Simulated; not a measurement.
System: SiIF, charge 0, singlet. Like other halosilylenes, it has a singlet ground state. SiIF (SMILES I[Si]F).
B3LYP-D3(BJ)/def2-TZVP minimum from the program:
```xyz
3

Si     0.7292     1.0041     1.1995
F      1.1487     2.1683     0.1698
I     -0.3877    -0.6334    -0.3457
```
Charge 0, spin multiplicity 1.

Total energies in def2-SVP, 18 correlated electrons, 15 frozen orbitals. Radicals and triplets start from unrestricted determinants; spin-orbit coupling is neglected. Correlated methods leave the cores frozen (noble-gas shells, and filled d and f shells in the p block). Past Kr the def2 sets carry scalar-relativistic core potentials. Spin-orbit terms, left out, reach several kcal/mol for Br and I, and more for heavier atoms. The restricted determinant of FISi (F[Si]I, singlet) is stable towards broken spin symmetry in this basis.

```json
[
 {"method": "HF", "program": "unnamed code", "energy (Eh)": "-684.91059", "minus CCSDTQ (mEh)": "390.76"},
 {"method": "MP2", "program": "unnamed code", "energy (Eh)": "-685.26903", "minus CCSDTQ (mEh)": "32.32"},
 {"method": "CCSD", "program": "unnamed code", "energy (Eh)": "-685.29050", "minus CCSDTQ (mEh)": "10.85"},
 {"method": "CCSD(T)", "program": "unnamed code", "energy (Eh)": "-685.29955", "minus CCSDTQ (mEh)": "1.80"},
 {"method": "CCSDT(Q)", "program": "unnamed code", "energy (Eh)": "-685.30142", "minus CCSDTQ (mEh)": "-0.07"},
 {"method": "CCSDTQ", "program": "unnamed code", "energy (Eh)": "-685.30135", "minus CCSDTQ (mEh)": "0.00"}
]
```

Rough core times of the program's runs on a shared machine: CCSD(T) under 20 s, CCSDT(Q) 40 s, CCSDTQ 60 min.
